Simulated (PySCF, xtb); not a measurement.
C3H6BN3, SMILES C#C/C=N/B(N)N. Other conformers were not sampled.

Harmonic wavenumbers (cm⁻¹) from GFN2-xTB (xtb 6.7.1) at its own minimum, in rising order: 71, 86, 90, 201, 255, 299, 309, 375, 411, 442, 457, 497, 522, 648, 650, 808, 819, 870, 871, 997, 1262, 1345, 1356, 1529, 1535, 1777, 2243, 2744, 3381, 3526, 3528, 3569, 3574.

### Question
What does PySCF with B3LYP-D3(BJ)/def2-SVP give at its own minimum? (The exact figures need the calculation; the answer reports its results.)

### Answer
39, 101, 116, 230, 265, 335, 352, 368, 397, 500, 548, 552, 652, 696, 718, 854, 865, 914, 984, 997, 1319, 1399, 1408, 1586, 1596, 1749, 2209, 2965, 3468, 3607, 3618, 3707, 3720. Paired by order, the mean absolute difference is 61 cm⁻¹ and the zero-point energies are 58.7 and 61.2 kcal/mol.
